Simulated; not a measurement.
All-electron atom: Sr+ in [Kr] 5s1. Method: non-relativistic Kohn-Sham, PBE, spin-polarised, spherical densities, point nucleus; open shells are filled with parallel spins first (spin-orbit coupling, left out, can overturn this in heavy ions); relativity is left out, which matters for an element this heavy; computed with a radial shooting solver on a logarithmic mesh with Libxc functionals.

X-ray form factor f0, the Fourier transform of the density (f0(0) = 37):

sin(theta)/lambda (1/angstrom),f0 (electrons)
0.05,36.235
0.1,34.401
0.15,32.203
0.2,29.965
0.25,27.801
0.3,25.796
0.4,22.433
0.5,19.810
0.6,17.601
0.8,13.769
1,10.702
1.25,8.138
1.5,6.682
2,5.230

The run behind this took 0.3 s on one thread (processor not recorded).
